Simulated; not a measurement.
Values are calculated unless marked as measured or tabulated.
Co4+, 23 electrons, occupied as [Ne] 3s2 3p5.75 3d5 4d0.25 (fractional occupations, a model configuration). Code: a radial shooting solver on a logarithmic mesh with Libxc functionals. Model: scalar-relativistic Kohn-Sham, Wu-Cohen GGA, spin-unpolarised, spherical densities, finite nucleus; Fermi nuclear charge, rms radius 3.7875 fm.

Unscreened Slater integrals over Kohn-Sham orbitals (cm^-1). Empty in this configuration: 4s.

integral,value
"F0(4d,4d)",68642
"F2(4d,4d)",35764
"F4(4d,4d)",24077
"F0(4d,3d)",91228
"F2(4d,3d)",18961
"F4(4d,3d)",8708.2
"G0(4d,3d)",7575.9
"G2(4d,3d)",8042.9
"G4(4d,3d)",5929.0
"F0(4d,3p)",91932
"F2(4d,3p)",17188
"G1(4d,3p)",6850.1
"G3(4d,3p)",5546.6
"F0(4d,3s)",92312
"G2(4d,3s)",6258.6
"F0(4d,4s)",78846
"G2(4d,4s)",30709
"F0(3d,3d)",232470
"F2(3d,3d)",110670
"F4(3d,3d)",69485
"F0(3d,3p)",240660
"F2(3d,3p)",115880
"G1(3d,3p)",142340
"G3(3d,3p)",87456
"F0(3d,3s)",244870
"G2(3d,3s)",109060
"F0(3d,4s)",123000
"G2(3d,4s)",13934
"F0(3p,3p)",251350
"F2(3p,3p)",126300
"F0(3p,3s)",255710
"G1(3p,3s)",169730
"F0(3p,4s)",124520
"G1(3p,4s)",10060
"F0(3s,3s)",260490
"F0(3s,4s)",125060
"G0(3s,4s)",7344.5
"F0(4s,4s)",98520

Derived for the open shells (J is the average intra-shell exchange parameter used in DFT+U). 3p: J = F2/5 = 25260 cm^-1. 3d: Racah B = F2/49 - 5 F4/441 = 1471 cm^-1, C = 35 F4/441 = 5515 cm^-1, C/B = 3.75, F4/F2 = 0.628, J = (F2 + F4)/14 = 12870 cm^-1. 4d: Racah B = F2/49 - 5 F4/441 = 456.9 cm^-1, C = 35 F4/441 = 1911 cm^-1, C/B = 4.18, F4/F2 = 0.673, J = (F2 + F4)/14 = 4274 cm^-1.

Run time: the calculation behind this took 0.12 s (wall time) on one thread (processor not recorded).
